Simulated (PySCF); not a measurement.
Mean polarisability (bohr³) of eight compounds of closed-shell metals: PBE beside B3LYP, computed with PySCF for isolated molecules in the bases named; differences from unrounded values. The eight are the first of their class met in an unordered collection, after screening for sound electronic states; none was chosen by its value. Each molecule has one DFT geometry for both levels.

| molecule | basis | B3LYP |
|---|---|---|
| GaClBr₂, SMILES [Cl][Ga]([Br])[Br] | def2-TZVP | 78.3 |
| CH5AlS2, SMILES [CH3][Al]([SH])[SH] | def2-TZVP | 77.5 |
| Ga(Cl)2(SH) (Cl2GaHS), SMILES [SH][Ga]([Cl])[Cl] | def2-TZVP | 70.4 |
| Ga(H)2(Me)(PH3) (CH8GaP), SMILES P.[CH3][GaH2] (of its parts, which are bonded in the computed structure), neutral, multiplicity 1 | def2-TZVP | 74.1 |
| C2H7Ga, SMILES [CH3][GaH][CH3] | def2-TZVPD | 58.1 |
| Al(H)2(F)(HNMe2) (C₂H₉AlFN), SMILES CNC.[F][AlH2] (of its parts, which are bonded in the computed structure), neutral, multiplicity 1 | def2-TZVP | 60.2 |
| Ga(Cl)(OH)2(SH2) (ClGaH4O2S), SMILES S.[OH][Ga]([OH])[Cl] (of its parts, which are bonded in the computed structure), neutral, multiplicity 1 | def2-TZVP | 66.7 |
| Al(F)(GeH3)(Me) (CH₆AlFGe), SMILES [GeH3][Al]([F])[CH3] | def2-TZVP | 72.8 |

Q: Estimate the PBE values and say how PBE differs from B3LYP over the set. (Estimate from the structure and the level; the computed values follow.)

A: 
```csv
molecule,PBE,difference
"GaClBr₂, SMILES [Cl][Ga]([Br])[Br]",80.7,2.3
"CH5AlS2, SMILES [CH3][Al]([SH])[SH]",79.9,2.4
"Ga(Cl)2(SH) (Cl2GaHS), SMILES [SH][Ga]([Cl])[Cl]",72.4,2.0
"Ga(H)2(Me)(PH3) (CH8GaP), SMILES P.[CH3][GaH2] (of its parts, which are bonded in the computed structure), neutral, multiplicity 1",76.6,2.6
"C2H7Ga, SMILES [CH3][GaH][CH3]",60.0,1.9
"Al(H)2(F)(HNMe2) (C₂H₉AlFN), SMILES CNC.[F][AlH2] (of its parts, which are bonded in the computed structure), neutral, multiplicity 1",62.7,2.5
"Ga(Cl)(OH)2(SH2) (ClGaH4O2S), SMILES S.[OH][Ga]([OH])[Cl] (of its parts, which are bonded in the computed structure), neutral, multiplicity 1",69.4,2.7
"Al(F)(GeH3)(Me) (CH₆AlFGe), SMILES [GeH3][Al]([F])[CH3]",75.5,2.7
```
PBE lies below B3LYP in 0 and above it in 8 of the eight; the mean signed difference is 2.4 and the largest 2.7 bohr³.
